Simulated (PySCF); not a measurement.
Job file and geometry (Å, from GFN2-xTB) of an NMR shielding run on SMILES [BH3-][O+]1C[C@@H]2C=CCC[C@H]1C2, C8H15BO, GIAO PBE0/pcSseg-1 NMR shielding, non-relativistic, gas phase (PySCF); density fitting, a coarse starting grid and PySCF grid level 2 are the driver's defaults:

```
$ OMP_NUM_THREADS=1 python probes_run.py task.json out

{"job": {"kind": "nmr", "xc": "PBE0", "basis": "pcSseg-1"}, "charge": 0, "multiplicity": 1}
B     -2.379350     1.453610     0.040052
O     -0.984372     0.626962     0.215194
C     -1.152125    -0.695138     0.724506
C     -0.186352    -1.604909    -0.046843
C      1.160212    -1.758450     0.605080
C      1.981260    -0.778238     0.952794
C      1.737449     0.696065     0.823123
C      1.242912     1.165000    -0.548846
C     -0.130124     0.601523    -0.937362
C     -0.090149    -0.857583    -1.380200
H     -2.868682     1.412748     1.121648
H     -3.015685     0.885091    -0.796645
H     -2.030953     2.542748    -0.282379
H     -0.952442    -0.678868     1.799509
H     -2.188028    -1.005792     0.560256
H     -0.628775    -2.594144    -0.177500
H      1.470542    -2.779347     0.778889
H      2.923668    -1.046297     1.411952
H      2.665506     1.225963     1.044612
H      1.005734     1.004899     1.575378
H      1.168773     2.253701    -0.517445
H      1.966799     0.898465    -1.320618
H     -0.581078     1.239838    -1.701103
H      0.813416    -1.101048    -1.934772
H     -0.959090    -1.082654    -2.000146
```

**Question.** Write the output of this run.

**Answer.** 
```
coarse grid: 20160 points
cycle   1  E = -413.2181440692  dE =  1.423e+00  |g| = 4.903e-01  |ddm| = 4.391e+00
cycle   2  E = -413.2230194204  dE = -4.875e-03  |g| = 5.108e-01  |ddm| = 9.331e-01
cycle   3  E = -413.2814363549  dE = -5.842e-02  |g| = 1.035e-01  |ddm| = 4.882e-01
cycle   4  E = -413.2831712696  dE = -1.735e-03  |g| = 3.668e-02  |ddm| = 9.603e-02
cycle   5  E = -413.2834266834  dE = -2.554e-04  |g| = 9.552e-03  |ddm| = 3.370e-02
cycle   6  E = -413.2834454501  dE = -1.877e-05  |g| = 3.359e-03  |ddm| = 1.208e-02
cycle   7  E = -413.2834480371  dE = -2.587e-06  |g| = 1.034e-03  |ddm| = 3.363e-03
final grid: 192664 points
cycle   8  E = -413.3566517754  dE = -8.485e-05  |g| = 1.419e-02  |ddm| = 5.270e-02
cycle   9  E = -413.3566186709  dE =  3.310e-05  |g| = 1.974e-02  |ddm| = 2.325e-02
cycle  10  E = -413.3566929699  dE = -7.430e-05  |g| = 1.791e-03  |ddm| = 1.361e-02
cycle  11  E = -413.3566936910  dE = -7.212e-07  |g| = 4.001e-04  |ddm| = 2.019e-03
cycle  12  E = -413.3566937225  dE = -3.142e-08  |g| = 1.195e-04  |ddm| = 5.458e-04
cycle  13  E = -413.3566937255  dE = -3.072e-09  |g| = 2.861e-05  |ddm| = 1.451e-04
cycle  14  E = -413.3566937257  dE = -1.925e-10  |g| = 8.480e-06  |ddm| = 3.137e-05
converged SCF energy = -413.3566937257

GIAO shielding tensors (ppm)
atom      isotropic    diamagn.    paramagn.     s11        s22        s33       span
  0 B      101.975     187.920     -85.945     72.002     80.955    152.969     80.967
  1 O      282.257     401.182    -118.924    183.724    323.205    339.842    156.118
  2 C       99.668     244.345    -144.677     54.538     93.096    151.371     96.833
  3 C      143.973     252.253    -108.280    126.660    151.236    154.022     27.362
  4 C       41.641     253.478    -211.836    -77.967     51.248    151.643    229.610
  5 C       45.355     253.974    -208.618    -70.059     51.131    154.994    225.054
  6 C      160.661     248.400     -87.739    148.629    160.215    173.137     24.507
  7 C      152.198     247.564     -95.366    137.477    158.523    160.594     23.116
  8 C       95.987     245.952    -149.965     57.561     75.108    155.292     97.730
  9 C      146.100     249.777    -103.677    126.672    149.258    162.370     35.698
 10 H       28.649      30.126      -1.477     25.197     25.688     35.063      9.866
 11 H       28.657      30.852      -2.194     24.666     25.862     35.444     10.778
 12 H       28.666      30.579      -1.913     25.136     25.571     35.292     10.156
 13 H       27.378      30.342      -2.964     23.815     25.964     32.356      8.541
 14 H       27.397      30.701      -3.304     22.059     27.571     32.562     10.503
 15 H       28.927      32.311      -3.383     23.987     26.848     35.947     11.960
 16 H       25.285      30.130      -4.845     23.004     25.508     27.344      4.341
 17 H       25.466      28.973      -3.506     22.767     26.223     27.409      4.643
 18 H       29.550      29.225       0.324     23.953     27.908     36.788     12.835
 19 H       28.871      30.908      -2.036     25.289     28.407     32.918      7.628
 20 H       29.434      30.642      -1.208     24.430     28.147     35.725     11.295
 21 H       30.592      30.818      -0.226     26.411     28.348     37.017     10.605
 22 H       26.779      31.814      -5.034     23.963     26.036     30.339      6.376
 23 H       30.223      31.648      -1.424     26.661     27.693     36.316      9.655
 24 H       29.121      31.624      -2.503     24.941     26.741     35.683     10.742
```

Size and cost of the density-fitted run: 245 basis functions, 2.3 min wall time on 1 thread of an Arm Neoverse N1, shared host; peak memory 1.1 GiB.
